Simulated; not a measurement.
Isolated molecules relaxed with PBE0-D4/def2-TZVP; ΔE leaves out vibrations. CCSD(T)/CBS is the MP2 limit (def2-TZVPP, def2-QZVPP) plus CCSD(T) − MP2 in def2-TZVPP, frozen cores. DFT in def2-TZVPP. For Se outer-core shells are correlated without core-valence functions, which leaves a few kJ/mol of doubt a bond. Scalar relativity is left out up to krypton. Each species was taken in one conformer, which may not be the lowest.

Reaction (substitution at a C–S bond): `CS[Si](F)(F)F` + `C[Se][SiH2]O` → `CO[SiH2][Se]C` + `F[Si](F)(F)S`

```
             level  ΔE (kJ/mol)
           PBE0-D4         39.7
           ωB97M-V         37.7
     HF/def2-TZVPP         30.9
    MP2/def2-TZVPP         41.0
   CCSD/def2-TZVPP         34.4
CCSD(T)/def2-TZVPP         35.2
     HF/def2-QZVPP         30.5
    MP2/def2-QZVPP         43.6
```

Q: What does CCSD(T)/CBS give? (Best estimate.)

A: The calculation gave: +39.9 kJ/mol. The listed levels differ from it by -0.2, -2.2, -9.0, 1.1, -5.5, -4.7, -9.4, 3.7 kJ/mol.

Largest T1 diagnostic among the species: 0.012.

In def2-TZVPP, CCSD(T) changes the Hartree–Fock value by +4.3 kJ/mol (the triples alone add +0.8 kJ/mol) and MP2 changes it by +10.1 kJ/mol.

CCSD(T)/CBS has its own doubt, a few kJ/mol and more with outer-core shells, so smaller differences from it don't rank the levels.

Wall-clock times of runs on species here (6 to 13 atoms): PBE0-D4/def2-TZVPP single point (4 runs), 2.5 to 5 s each on 2 to 4 threads, plus one NVIDIA H100 GPU for one of the runs; PBE0-D4/def2-TZVP vibrational analysis (2 runs), 1.7 to 2.6 min each on 2 to 4 threads. They ran on various AMD EPYC and Arm Neoverse processors (where recorded). Some hosts and some GPUs were shared, so the times are rough. The program was a development build.
